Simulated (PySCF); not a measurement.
Compound: C3H8O3SSi.
SMILES: `C[S@@](=O)CC(=O)O[SiH3]`

Torsions of this conformer, `[CH3:1][S@@:2](=[O:3])[CH2:4][C:5](=[O:6])[O:7][SiH3:8]`: C1–S2–C4–C5 78°, S2–C4–C5–O6 -48°, C4–C5–O7–Si8 -179°.

The closed-shell ground state was solved at several levels (PySCF, density fitting, gas phase, non-relativistic). Isolated species at its PBE0-D3(BJ)/def2-SVP geometry (one conformer only).

```json
{"level": "PBE0/pcSseg-1", "basis functions": "190", "HOMO (eV)": "-6.83", "LUMO (eV)": "-0.87", "gap (eV)": "5.96", "dipole (D)": "3.50"}
{"level": "CAM-B3LYP/def2-SVPD", "basis functions": "244", "HOMO (eV)": "-8.35", "LUMO (eV)": "0.15", "gap (eV)": "8.50", "dipole (D)": "3.77"}
```

(1) What might CAM-B3LYP/pcSseg-1 (190 basis functions) give for the same quantities?

(2) Over all these levels, which gives the widest orbital gap and which the narrowest?

(3) How far do the dipole and the HOMO energy spread over the levels?

## Answers

(1) HOMO -8.15 eV, LUMO 0.32 eV, gap 8.47 eV, dipole 3.64 D.

(2) CAM-B3LYP/def2-SVPD (range-separated hybrid) has the widest, 8.50 eV, and PBE0/pcSseg-1 (global hybrid, 25 % exact exchange) the narrowest, 5.96 eV. Functional and basis both differ between the two, so the spread mixes both effects.

(3) The dipole runs from 3.50 to 3.77 D (mean 3.64 D) and the HOMO from -8.35 to -6.83 eV.

Wall time of the runs with 16 atoms in the input: PBE0/pcSseg-1 NMR shielding, 52 s; CAM-B3LYP/pcSseg-1 NMR shielding, 61 s; TDDFT CAM-B3LYP/def2-SVPD, 5.7 min. They ran on one thread of Arm Neoverse N1. Each time covers all that its run computed. The hosts were shared with other jobs, which can slow a run.
